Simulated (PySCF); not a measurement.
**What settings do to a single point of Yb(CH3)3**

The sound run of Yb(CH3)3 (singlet in the valence; each metal's 4f electrons, 13 of them, lie in its core potential, out of spins and levels) uses PySCF 2.14.0, RKS BP86, Yb lcecp-1-SVP with ECP59, C def2-SVP, H def2-SVP; non-relativistic Hamiltonian with scalar-relativistic core potentials where named; density fitting; no spin-orbit coupling, grid (50, 194), threshold 1e-8 Eh and 55 cycles, at the relaxed geometry:

```xyz
13

Yb    0.0000    0.0000   -0.8087
C     2.1743   -0.0042    0.0258
H     2.9553    0.3418   -0.6953
H     2.2469    0.6792    0.9059
H     2.4920   -1.0133    0.3792
C    -1.0835    1.8851    0.0258
H    -1.7736    2.3885   -0.6953
H    -1.7116    1.6063    0.9059
H    -0.3684    2.6648    0.3792
C    -1.0908   -1.8809    0.0258
H    -1.1817   -2.7302   -0.6953
H    -0.5353   -2.2855    0.9059
H    -2.1236   -1.6515    0.3792
```

There Yb1 has a Mulliken charge of 0.85 e and the dipole about the centre of mass is 3.78 D. Each run below changes one thing and starts from free metal ions and neutral atoms unless it says otherwise; with 55 cycles, smearing, a level shift and second-order steps follow where DIIS fails, and their cycles count. Energy shifts count from the sound run. On f atoms grids over 110 angular points are at least (60, 302).

```
                                                       change        outcome  cycles  energy shift (eV)  largest force component (eV/Å)  charge on Yb1 (e)  dipole about the centre of mass (D)
                                               grid (40, 110)      converged       9             0.0056                            0.04               0.85                                 3.78
                                       all coordinates × 1.12      converged       9               2.83                            2.65               0.90                                 4.28
                         spin (2S) set to 12, limit 64 cycles  not converged      23                  –                               –                  –                                    –
start from a density of up to 30 smeared cycles (not counted)      converged       7             0.0000                            0.01               0.85                                 3.78
                                                cycle limit 5  not converged       5                  –                               –                  –                                    –
```

Task: How does the run with this change end: threshold 1e-05?

Result: outcome converged, cycles 6, energy shift (eV) 0.0000, largest force component (eV/Å) 0.01, charge on Yb1 (e) 0.85, dipole about the centre of mass (D) 3.78.

Forces carry noise of the integration grid, about 0.01 to 0.03 eV/Å.

No frequency check is given that shows the relaxed geometry to be a minimum, and it was reached by following one of several unstable modes of a saddle point. An lcecp potential fixes the number of 4f electrons, so in runs with it no electron can move into or out of that shell.

Timing: 8 timed runs behind this (inputs of 13 atoms; 2 unconverged or failed) lasted 5.5 s to 4.6 min of wall time each (median 13 s), on 2 threads of Intel Xeon Platinum 8259CL (Skylake/Cascade Lake). The hosts were shared, so the times are rough.
